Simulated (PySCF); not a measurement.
Field gradients from PBE0/pcSseg-1 densities (PySCF, non-relativistic) at GFN2-xTB geometries, isolated species, one conformer each; χzz is the principal value of largest magnitude, with Q(14N) = 0.02044 b, Q(35Cl) = −0.0817 b. GFN2-xTB bond lengths can be off by several hundredths of an ångström, more for odd bonds, and the gradients follow them. These gradients aren't converged with respect to the basis.

Q: These 14N couplings (χzz in MHz, η) are listed in rising order: (-6.432, 0.19); (-6.078, 0.03); (-5.681, 0.04); (-5.427, 0.00); (-5.133, 0.60); (-4.774, 0.45). Assign them to: N6 (pyridine-type nitrogen) in `[CH:1]#[C:2][c:3]1[cH:4][n:5][n:6][c:7]([F:8])[n:9]1`; N8 (pyridine-type nitrogen) in `[N:1]#[C:2][c:3]1[cH:4][c:5]([F:6])[cH:7][n:8][n:9]1`; N5 (silicon-bound nitrogen) in `[F:1][CH2:2][C@@H:3]1[CH2:4][NH:5][Si@H:6]([NH:7][SiH3:8])[NH:9]1`; N2 (aniline-type nitrogen) in `[CH3:1][N:2]([CH3:3])[c:4]1[cH:5][n:6]([CH3:7])[cH:8][p:9]1`; N5 (pyridine-type nitrogen) in `[CH2:1]=[CH:2][c:3]1[cH:4][n:5][n:6][nH:7]1`; N6 (pyridine-type nitrogen) in `[CH2:1]=[CH:2][c:3]1[n:4][cH:5][n:6][nH:7]1`.

A: -6.432 MHz, η 0.19: N8 (pyridine-type nitrogen) in `[N:1]#[C:2][c:3]1[cH:4][c:5]([F:6])[cH:7][n:8][n:9]1`; -6.078 MHz, η 0.03: N2 (aniline-type nitrogen) in `[CH3:1][N:2]([CH3:3])[c:4]1[cH:5][n:6]([CH3:7])[cH:8][p:9]1`; -5.681 MHz, η 0.04: N6 (pyridine-type nitrogen) in `[CH:1]#[C:2][c:3]1[cH:4][n:5][n:6][c:7]([F:8])[n:9]1`; -5.427 MHz, η 0.00: N5 (pyridine-type nitrogen) in `[CH2:1]=[CH:2][c:3]1[cH:4][n:5][n:6][nH:7]1`; -5.133 MHz, η 0.60: N6 (pyridine-type nitrogen) in `[CH2:1]=[CH:2][c:3]1[n:4][cH:5][n:6][nH:7]1`; -4.774 MHz, η 0.45: N5 (silicon-bound nitrogen) in `[F:1][CH2:2][C@@H:3]1[CH2:4][NH:5][Si@H:6]([NH:7][SiH3:8])[NH:9]1`.

Question: Rank these 35Cl sites by the size of the quadrupole coupling, smallest first.
A. The vinyl chlorine of `F[SiH2]C/C=C\Cl`
B. The alkyl chlorine of `CC[Si@@H](C[SiH3])CCl`
C. The chlorine bonded to C of `C=Cc1ccoc1C(=O)Cl`

Answer: C (64.77 MHz), A (71.33 MHz), B (76.28 MHz).

All sites together:

| nucleus | site | Vzz (au) | η | χzz (MHz) |
| --- | --- | --- | --- | --- |
| 14N | N6 (pyridine-type nitrogen) in [CH:1]#[C:2][c:3]1[cH:4][n:5][n:6][c:7]([F:8])[n:9]1 | -1.183 | 0.04 | -5.681 |
| 14N | N8 (pyridine-type nitrogen) in [N:1]#[C:2][c:3]1[cH:4][c:5]([F:6])[cH:7][n:8][n:9]1 | -1.339 | 0.19 | -6.432 |
| 14N | N5 (silicon-bound nitrogen) in [F:1][CH2:2][C@@H:3]1[CH2:4][NH:5][Si@H:6]([NH:7][SiH3:8])[NH:9]1 | -0.994 | 0.45 | -4.774 |
| 14N | N2 (aniline-type nitrogen) in [CH3:1][N:2]([CH3:3])[c:4]1[cH:5][n:6]([CH3:7])[cH:8][p:9]1 | -1.266 | 0.03 | -6.078 |
| 14N | N5 (pyridine-type nitrogen) in [CH2:1]=[CH:2][c:3]1[cH:4][n:5][n:6][nH:7]1 | -1.130 | 0.00 | -5.427 |
| 14N | N6 (pyridine-type nitrogen) in [CH2:1]=[CH:2][c:3]1[n:4][cH:5][n:6][nH:7]1 | -1.069 | 0.60 | -5.133 |
| 35Cl | the alkyl chlorine of CC[Si@@H](C[SiH3])CCl | 3.974 | 0.01 | -76.28 |
| 35Cl | the chlorine bonded to C of C=Cc1ccoc1C(=O)Cl | 3.374 | 0.28 | -64.77 |
| 35Cl | the vinyl chlorine of F[SiH2]C/C=C\Cl | 3.716 | 0.12 | -71.33 |

Timing: 9 timed runs behind this (PBE0/pcSseg-1 NMR shielding; inputs of 11 to 21 atoms) took 14 to 91 s of wall time each (median 31 s), on one thread of various Arm Neoverse and Intel Xeon processors (where recorded). Some hosts were shared with other jobs.
